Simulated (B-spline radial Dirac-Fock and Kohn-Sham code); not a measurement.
**X-ray emission lines of Rn⁶¹⁺**

System: radon as Rn⁶¹⁺, [Ar] 3d7.

Model: ΔSCF Dirac-Fock with Breit, self-energy and vacuum polarisation, finite nucleus, configuration average. Program: a radial atomic solver. A line energy is the difference of two single-hole energies; the list is a selection of electric-dipole transitions between resolved j subshells. The model has no electron correlation.

```
 line  energy (keV)  wavelength (Å)
 K-M3        95.361         0.13002
 K-M2        94.683         0.13095
 K-L3        83.897         0.14778
 K-L2        81.153         0.15278
L1-M3        14.904         0.83190
L1-M2        14.226         0.87153
L2-M1        13.232         0.93699
L3-M1        10.488          1.1822
```

Values without a named source are computed, but for edge energies of neutral atoms, which are taken from tables.
